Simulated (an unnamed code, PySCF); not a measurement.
Species: aminoborane, sum formula BNH4, charge 0, multiplicity 1. 
Geometry from a B3LYP-D3(BJ)/def2-TZVP (unnamed code) optimisation:
```
B
N 1 1.3876
H 2 1.0069 1 123.31
H 2 1.0069 3 113.37 1 180.00
H 1 1.1928 2 119.04 3 0.00
H 1 1.1928 5 121.92 2 180.00
```

PBE beside other levels, property by property. Valence correlation only, unless marked. UHF or UKS for open shells. Spin-orbit coupling is left out. No relativistic terms. Basis-set limits of correlation are two-point, X^-3; Hartree-Fock from the larger set. [CCSD(T)-MP2]/basis is that difference in the basis named. Rows marked 298 K are enthalpies with B3LYP-D3(BJ) harmonic zero-point and thermal terms from PySCF. Atomisation energies are electronic, to ground-state atoms; the column to compare with has the core term from cc-pwCVTZ added, other frozen-core levels have none. Vertical energies are electronic, to the SCF solution reached for that spin. The coupled-cluster column (unnamed code) is a level with limits of its own: (a) RI-MP2/CBS(aug-cc-pVTZ,aug-cc-pVQZ)+[CCSD(T)-MP2]/aug-cc-pVTZ; (b) CCSD(T)/CBS(def2-TZVPPD,def2-QZVPPD).

| property | SVWN5/def2-TZVPD (unnamed code) | wB97M-V/def2-TZVPD (unnamed code) | B2PLYP/def2-TZVPD (unnamed code) | coupled cluster |
|---|---|---|---|---|
| vertical triplet-singlet gap (eV) | 6.07 | 6.55 | 6.48 | 6.52 (a) |
| B-H bond dissociation enthalpy, 298 K, to [BH]N + H atom (kcal/mol) | 111.0 | 106.8 | 104.2 | 106.0 (b) |
| vertical ionisation energy to the doublet (eV) | 11.38 | 11.38 | 11.32 | 11.44 (a) |
| atomisation energy (kcal/mol) | 564.2 | 504.8 | 498.7 | 501.8 (b) |
| B-N bond dissociation enthalpy, 298 K, to [BH2] (BH2) + [NH2] (NH2) (kcal/mol) | 163.4 | 143.3 | 139.0 | 141.2 (b) |
| H-N bond dissociation enthalpy, 298 K, to B[NH] + H atom (kcal/mol) | 116.5 | 111.7 | 110.2 | 113.9 (b) |

Q: What does PBE/def2-TZVPD (unnamed code) give for each property, and on which side of coupled cluster does it fall?

A: 
- vertical triplet-singlet gap: PBE lies 0.51 eV below coupled cluster; PBE gives 6.01 eV.
- B-H bond dissociation enthalpy, 298 K, to [BH]N + H atom: PBE lies 5.2 kcal/mol below coupled cluster; PBE gives 100.8 kcal/mol.
- vertical ionisation energy to the doublet: PBE lies 0.20 eV below coupled cluster; PBE gives 11.24 eV.
- atomisation energy: PBE lies 6.0 kcal/mol above coupled cluster; PBE gives 507.8 kcal/mol.
- B-N bond dissociation enthalpy, 298 K, to [BH2] (BH2) + [NH2] (NH2): PBE agrees within rounding with coupled cluster; PBE gives 141.3 kcal/mol.
- H-N bond dissociation enthalpy, 298 K, to B[NH] + H atom: PBE lies 8.6 kcal/mol below coupled cluster; PBE gives 105.3 kcal/mol.
